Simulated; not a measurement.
All-electron atom: Md5+ in [Rn] 5f10 (the NIST ground configuration). Calculated with a radial shooting solver on a logarithmic mesh with Libxc functionals: Dirac Kohn-Sham, LDA (Slater exchange, Perdew-Wang correlation), spin-unpolarised, spherical densities, point nucleus; open shells are shared between the two j in proportion to 2j + 1.

Normalised radial functions P(r) = r R(r) (large component), r in bohr:

r	6d3/2
0.00142	0.0001
0.001653	0.0001
0.001925	0.0002
0.002223	0.0003
0.002588	0.0004
0.003012	0.0005
0.003479	0.0007
0.00405	0.0010
0.004715	0.0014
0.005489	0.0020
0.006339	0.0028
0.00738	0.0039
0.008591	0.0056
0.01	0.0079
0.01155	0.0109
0.01345	0.0153
0.01565	0.0214
0.01822	0.0295
0.02105	0.0397
0.0245	0.0535
0.02852	0.0710
0.03294	0.0910
0.03835	0.1155
0.04464	0.1420
0.05197	0.1680
0.06002	0.1884
0.06988	0.2000
0.08135	0.1945
0.0947	0.1653
0.1094	0.1117
0.1273	0.0287
0.1482	-0.0729
0.1712	-0.1697
0.1993	-0.2481
0.232	-0.2750
0.2701	-0.2304
0.3119	-0.1196
0.3631	0.0502
0.4227	0.2318
0.4921	0.3703
0.5683	0.4159
0.6616	0.3478
0.7703	0.1668
0.8967	-0.0900
1.036	-0.3538
1.206	-0.6008
1.403	-0.7727
1.621	-0.8438
1.887	-0.8184
2.197	-0.7062
2.557	-0.5408
2.953	-0.3731
3.438	-0.2196
4.003	-0.1102
4.66	-0.0461
5.381	-0.0167
6.265	-0.0045

6d3/2 (empty): eigenvalue -49.741 eV, 3 radial nodes at r = 0.133, 0.348, 0.853 bohr, <r> = 1.89 bohr, 90 % of the charge inside 2.73 bohr.

The run behind this took 0.3 s (wall time) on one thread (processor not recorded).
